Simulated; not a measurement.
Intended: C$_{6}$H$_{6}$, triplet (typed; the unrestricted solution is spin-contaminated), geometry from GFN2-xTB (a higher spin typed on purpose: for a closed-shell molecule this is an excited state), the program with HF/3-21G.

Input for the program:
Input:
```yaml
crystal:
  periodic: [false, false, false]
  atoms:
    - {symbol: C, position: [-0.84506378, 1.12846096, 0.22175988]}
    - {symbol: C, position_ang: [-1.39443514, -0.06865515, -0.09830087]}
    - {symbol: C, position_ang: [-0.57097837, -1.20700359, -0.30573960]}
    - {symbol: C, position_ang: [0.82993445, -1.12351932, -0.08797213]}
    - {symbol: C, position_ang: [1.40682046, 0.06054851, 0.23221639]}
    - {symbol: C, position_ang: [0.60278941, 1.27193957, 0.08684995]}
    - {symbol: H, position_ang: [-1.44888616, 1.98096673, 0.49236662]}
    - {symbol: H, position_ang: [-2.46819299, -0.19836118, -0.08793953]}
    - {symbol: H, position_ang: [-1.03058254, -2.17716369, -0.40813274]}
    - {symbol: H, position_ang: [1.40885967, -2.03697827, -0.06993663]}
    - {symbol: H, position_ang: [2.44694749, 0.13344312, 0.51045673]}
    - {symbol: H, position_ang: [0.91745239, 1.92746746, -0.72969618]}
basis:
  gaussian:
    orbitals: 3-21G.json
hamiltonian:
  xc: hf
magnetization: {spin_polarized: true, initial_magnetization: 2}
```
The basis file holds 3-21G in the JSON format of the Basis Set Exchange.

What the program printed (banner, timings and long lists left out):

```
Error: invalid value for `crystal.atoms`: an atom of a molecule in open space has symbol and position_ang alone
```

### Question
What went wrong, and how is it mended?

### Answer
position was typed without its unit. The program stops before any SCF cycle: `Error: invalid value for 'crystal.atoms': an atom of a molecule in open space has symbol and position_ang alone`. Mend: position_ang.
```diff
   atoms:
-    - {symbol: C, position: [-0.84506378, 1.12846096, 0.22175988]}
+    - {symbol: C, position_ang: [-0.84506378, 1.12846096, 0.22175988]}
```
The mended run converges to -229.30842 Eh.
